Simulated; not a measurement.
Born–Oppenheimer molecular dynamics of CH10O2Si (14 atoms, charge 0, multiplicity 1). It starts at the highest image of a converged band. Of that band: Neighbouring images differ by up to 1.6 eV, so the band resolves the path poorly. A vibrational analysis at the climbing image gives one clearly imaginary mode, 1185i cm⁻¹: a first-order saddle point.

The calculation used UKS B3LYP-D4/def2-SVP.

```yaml
ensemble: NVE (velocity Verlet)
time_step: 0.5 fs
steps_asked: 200
starting_velocities_drawn_for: 300 K
seed: 11244
```

Frames 1 fs apart, positions in Å, forces in eV/Å.

Velocities at 35.0 fs (Å/ps):

```
Si -5.63 1.12 -4.61
H 72.03 -5.64 19.24
H 39.35 2.06 18.81
H -11.06 -17.60 -6.63
C -1.92 -2.24 3.23
H 3.96 -2.79 -0.08
O -8.61 5.32 -8.91
H 87.59 7.74 -29.94
O 10.45 -6.82 13.07
H -11.34 -13.52 7.53
H -15.06 4.43 -9.50
H -1.24 17.81 1.21
H -5.35 18.30 22.86
H -8.36 8.35 0.54
```

```xyz
14
Properties=species:S:1:pos:R:3:forces:R:3 time_fs=35.0 energy_less_start_eV=-1.023 T=959
Si -0.691 -0.200 -0.644 0.46 1.35 -2.71
H 2.307 -0.158 -0.415 1.17 0.32 -1.82
H -0.124 -1.499 -0.736 0.34 -1.42 -0.07
H -2.021 -0.081 -1.380 0.26 -0.28 0.28
C 0.456 0.947 -1.677 -0.27 -1.37 -0.61
H 0.150 -0.368 2.265 0.12 0.13 -0.14
O -1.045 0.162 0.904 -0.82 0.49 1.62
H 2.000 -0.294 0.203 -0.73 -0.54 2.33
O 1.050 -0.681 2.456 0.00 0.19 0.07
H 1.438 0.489 -1.958 -0.69 0.26 0.33
H 0.621 1.969 -1.391 0.09 0.82 0.58
H -0.134 0.985 -2.604 0.01 0.19 -0.33
H -2.005 0.269 0.945 0.04 0.17 0.48
H 0.943 -1.636 2.473 0.03 -0.31 -0.01
14
Properties=species:S:1:pos:R:3:forces:R:3 time_fs=36.0 energy_less_start_eV=-1.018 T=958
Si -0.696 -0.199 -0.649 0.56 0.86 -2.65
H 2.386 -0.161 -0.407 1.78 0.59 -3.05
H -0.083 -1.503 -0.718 0.10 -0.96 -0.04
H -2.031 -0.100 -1.385 0.33 -0.30 0.27
C 0.454 0.945 -1.674 -0.55 -0.95 -0.61
H 0.155 -0.370 2.265 0.52 0.09 -0.05
O -1.054 0.167 0.896 -0.78 0.50 1.74
H 2.083 -0.289 0.186 -1.42 -0.77 3.48
O 1.060 -0.688 2.469 -0.44 0.87 -0.06
H 1.424 0.477 -1.949 -0.45 0.23 0.28
H 0.606 1.977 -1.398 0.16 0.58 0.59
H -0.136 1.003 -2.604 0.07 0.05 -0.27
H -2.010 0.288 0.970 0.08 0.14 0.37
H 0.934 -1.630 2.474 0.04 -0.94 0.01
14
Properties=species:S:1:pos:R:3:forces:R:3 time_fs=37.0 energy_less_start_eV=-1.187 T=1064
Si -0.702 -0.197 -0.655 0.74 0.24 -2.47
H 2.480 -0.160 -0.426 0.84 0.20 -1.22
H -0.041 -1.517 -0.700 -0.21 -0.38 -0.03
H -2.037 -0.122 -1.388 0.34 -0.31 0.23
C 0.451 0.941 -1.671 -0.98 -0.19 -0.55
H 0.165 -0.371 2.263 0.71 0.10 -0.01
O -1.063 0.173 0.888 -0.72 0.50 1.79
H 2.153 -0.292 0.201 -0.53 -0.35 1.60
O 1.071 -0.694 2.482 -0.68 0.98 -0.15
H 1.405 0.467 -1.938 -0.05 0.12 0.17
H 0.593 1.991 -1.399 0.18 0.08 0.52
H -0.136 1.022 -2.607 0.14 -0.07 -0.16
H -2.015 0.308 0.999 0.15 0.10 0.25
H 0.927 -1.633 2.474 0.08 -1.03 0.01
14
Properties=species:S:1:pos:R:3:forces:R:3 time_fs=38.0 energy_less_start_eV=-1.239 T=1097
Si -0.707 -0.195 -0.662 0.92 -0.33 -2.17
H 2.583 -0.156 -0.456 -0.34 -0.25 0.99
H -0.002 -1.534 -0.682 -0.51 0.16 -0.03
H -2.041 -0.147 -1.388 0.30 -0.30 0.16
C 0.448 0.937 -1.669 -1.43 0.65 -0.47
H 0.181 -0.372 2.262 0.63 0.16 -0.01
O -1.073 0.179 0.882 -0.64 0.49 1.77
H 2.218 -0.297 0.231 0.60 0.12 -0.64
O 1.080 -0.700 2.495 -0.73 0.44 -0.19
H 1.386 0.458 -1.924 0.40 -0.03 0.06
H 0.582 2.005 -1.395 0.19 -0.46 0.43
H -0.135 1.041 -2.611 0.21 -0.18 -0.04
H -2.017 0.330 1.029 0.21 0.07 0.12
H 0.920 -1.645 2.475 0.18 -0.55 0.01
14
Properties=species:S:1:pos:R:3:forces:R:3 time_fs=39.0 energy_less_start_eV=-1.158 T=1048
Si -0.711 -0.194 -0.669 1.06 -0.77 -1.75
H 2.683 -0.155 -0.478 -0.80 -0.40 1.79
H 0.033 -1.549 -0.664 -0.75 0.57 -0.05
H -2.041 -0.174 -1.387 0.22 -0.29 0.06
C 0.443 0.934 -1.668 -1.73 1.29 -0.42
H 0.204 -0.371 2.261 0.35 0.26 -0.08
O -1.083 0.185 0.877 -0.50 0.47 1.68
H 2.289 -0.302 0.256 1.01 0.28 -1.47
O 1.090 -0.705 2.508 -0.59 -0.38 -0.17
H 1.371 0.449 -1.911 0.74 -0.14 -0.03
H 0.573 2.015 -1.387 0.21 -0.86 0.36
H -0.132 1.057 -2.616 0.26 -0.26 0.05
H -2.018 0.352 1.062 0.23 0.03 0.00
H 0.914 -1.662 2.475 0.31 0.18 0.04
14
Properties=species:S:1:pos:R:3:forces:R:3 time_fs=40.0 energy_less_start_eV=-1.112 T=1019
Si -0.716 -0.192 -0.678 1.13 -1.07 -1.25
H 2.775 -0.157 -0.483 -0.98 -0.43 2.06
H 0.061 -1.560 -0.647 -0.92 0.84 -0.07
H -2.039 -0.205 -1.386 0.11 -0.27 -0.05
C 0.438 0.932 -1.666 -1.72 1.57 -0.41
H 0.230 -0.367 2.259 -0.02 0.38 -0.17
O -1.094 0.192 0.873 -0.30 0.42 1.51
H 2.369 -0.304 0.267 1.13 0.34 -1.79
O 1.099 -0.711 2.520 -0.33 -1.06 -0.12
H 1.362 0.438 -1.897 0.80 -0.12 -0.04
H 0.565 2.017 -1.375 0.22 -1.04 0.31
H -0.127 1.072 -2.621 0.28 -0.32 0.08
H -2.017 0.374 1.094 0.21 0.01 -0.10
H 0.912 -1.678 2.477 0.40 0.76 0.06
14
Properties=species:S:1:pos:R:3:forces:R:3 time_fs=41.0 energy_less_start_eV=-1.172 T=1056
Si -0.720 -0.191 -0.686 1.11 -1.25 -0.72
H 2.858 -0.164 -0.469 -0.84 -0.36 1.74
H 0.080 -1.562 -0.631 -1.00 0.98 -0.10
H -2.037 -0.238 -1.385 -0.01 -0.25 -0.16
C 0.430 0.931 -1.665 -1.36 1.44 -0.46
H 0.255 -0.360 2.255 -0.29 0.43 -0.25
O -1.104 0.199 0.869 -0.06 0.36 1.28
H 2.460 -0.303 0.261 0.95 0.28 -1.51
O 1.107 -0.717 2.533 -0.10 -1.31 -0.07
H 1.361 0.427 -1.884 0.57 0.02 0.00
H 0.560 2.009 -1.361 0.24 -0.96 0.32
H -0.119 1.083 -2.624 0.25 -0.34 0.04
H -2.014 0.397 1.125 0.14 0.00 -0.18
H 0.913 -1.686 2.478 0.40 0.97 0.07
14
Properties=species:S:1:pos:R:3:forces:R:3 time_fs=42.0 energy_less_start_eV=-1.296 T=1134
Si -0.724 -0.191 -0.695 1.01 -1.32 -0.19
H 2.934 -0.173 -0.439 -0.33 -0.16 0.75
H 0.089 -1.555 -0.615 -1.01 0.99 -0.12
H -2.034 -0.273 -1.385 -0.11 -0.23 -0.25
C 0.422 0.931 -1.665 -0.80 0.97 -0.53
H 0.278 -0.348 2.248 -0.29 0.37 -0.25
O -1.115 0.206 0.867 0.19 0.28 1.01
H 2.560 -0.299 0.241 0.40 0.09 -0.56
O 1.116 -0.724 2.546 -0.02 -1.02 -0.06
H 1.366 0.415 -1.870 0.16 0.25 0.08
H 0.556 1.992 -1.343 0.26 -0.66 0.36
H -0.109 1.091 -2.628 0.19 -0.31 -0.06
H -2.009 0.419 1.154 0.04 0.00 -0.24
H 0.918 -1.686 2.481 0.31 0.74 0.06
14
Properties=species:S:1:pos:R:3:forces:R:3 time_fs=43.0 energy_less_start_eV=-1.310 T=1144
Si -0.727 -0.191 -0.704 0.80 -1.29 0.30
H 3.006 -0.185 -0.402 0.92 0.26 -1.55
H 0.089 -1.538 -0.601 -0.94 0.89 -0.13
H -2.033 -0.311 -1.388 -0.16 -0.20 -0.31
C 0.413 0.932 -1.664 -0.23 0.33 -0.61
H 0.299 -0.334 2.240 -0.06 0.18 -0.15
O -1.125 0.213 0.865 0.43 0.21 0.73
H 2.663 -0.295 0.216 -0.89 -0.31 1.71
O 1.125 -0.732 2.558 -0.09 -0.23 -0.10
H 1.372 0.407 -1.856 -0.26 0.45 0.14
H 0.556 1.970 -1.322 0.27 -0.18 0.45
H -0.097 1.096 -2.632 0.12 -0.25 -0.18
H -2.004 0.442 1.181 -0.04 0.01 -0.29
H 0.926 -1.678 2.484 0.13 0.14 0.00
14
Properties=species:S:1:pos:R:3:forces:R:3 time_fs=44.0 energy_less_start_eV=-1.241 T=1102
Si -0.730 -0.191 -0.713 0.47 -1.15 0.71
H 3.087 -0.193 -0.379 1.81 0.52 -3.14
H 0.080 -1.513 -0.588 -0.78 0.65 -0.13
H -2.033 -0.350 -1.394 -0.16 -0.15 -0.33
C 0.404 0.934 -1.665 0.22 -0.26 -0.66
H 0.319 -0.317 2.230 0.25 -0.08 -0.01
O -1.136 0.221 0.863 0.61 0.13 0.46
H 2.758 -0.293 0.208 -1.80 -0.56 3.28
O 1.133 -0.739 2.571 -0.21 0.78 -0.17
H 1.375 0.402 -1.841 -0.55 0.56 0.17
H 0.558 1.945 -1.297 0.27 0.30 0.53
H -0.083 1.098 -2.637 0.05 -0.16 -0.28
H -2.000 0.464 1.206 -0.09 0.01 -0.34
H 0.936 -1.670 2.487 -0.09 -0.60 -0.08
14
Properties=species:S:1:pos:R:3:forces:R:3 time_fs=45.0 energy_less_start_eV=-1.341 T=1164
Si -0.733 -0.192 -0.721 -0.01 -0.88 1.02
H 3.185 -0.198 -0.385 1.00 0.27 -1.71
H 0.063 -1.482 -0.576 -0.52 0.28 -0.09
H -2.034 -0.391 -1.403 -0.09 -0.09 -0.31
C 0.395 0.935 -1.665 0.47 -0.57 -0.67
H 0.341 -0.301 2.220 0.47 -0.32 0.13
O -1.146 0.228 0.862 0.73 0.07 0.21
H 2.837 -0.296 0.228 -1.02 -0.30 1.83
O 1.142 -0.747 2.583 -0.28 1.47 -0.23
H 1.373 0.403 -1.824 -0.65 0.56 0.15
H 0.562 1.923 -1.267 0.23 0.62 0.54
H -0.069 1.099 -2.646 0.02 -0.04 -0.31
H -1.996 0.487 1.227 -0.10 0.01 -0.39
H 0.944 -1.667 2.489 -0.26 -1.06 -0.16
14
Properties=species:S:1:pos:R:3:forces:R:3 time_fs=46.0 energy_less_start_eV=-1.388 T=1193
Si -0.736 -0.193 -0.730 -0.60 -0.50 1.25
H 3.291 -0.199 -0.406 -0.32 -0.10 0.61
H 0.042 -1.448 -0.565 -0.17 -0.23 -0.03
H -2.036 -0.433 -1.415 0.01 -0.01 -0.25
C 0.387 0.936 -1.667 0.55 -0.47 -0.59
H 0.367 -0.289 2.211 0.50 -0.45 0.19
O -1.155 0.236 0.861 0.81 0.02 -0.02
H 2.906 -0.303 0.266 0.29 0.07 -0.49
O 1.150 -0.753 2.595 -0.29 1.45 -0.27
H 1.366 0.409 -1.806 -0.54 0.42 0.09
H 0.569 1.906 -1.231 0.13 0.62 0.41
H -0.055 1.100 -2.657 0.01 0.07 -0.26
H -1.993 0.509 1.244 -0.07 0.01 -0.45
H 0.950 -1.674 2.490 -0.30 -0.90 -0.18
```

Of the whole run (100 fs, mean temperature of the second half 910 K): The conserved energy stayed within 0.3 meV per atom of its start (net change -0.2 meV per atom), so the integration is sound. The kinetic energy rose, since the run started high on the potential surface and went downhill. It ends in pieces (CH6OSi + H2 + H2O), so much of that is their flight and rotation, not heat. A run of 0.1 ps of so small a system gives no equilibrium averages. The orbitals stay closed-shell, which can raise the energy where a bond breaks towards radicals; this wasn't checked here.

Run time: 11 min on 4 threads of Arm Neoverse N1, on a shared host, peak memory 0.32 GiB.
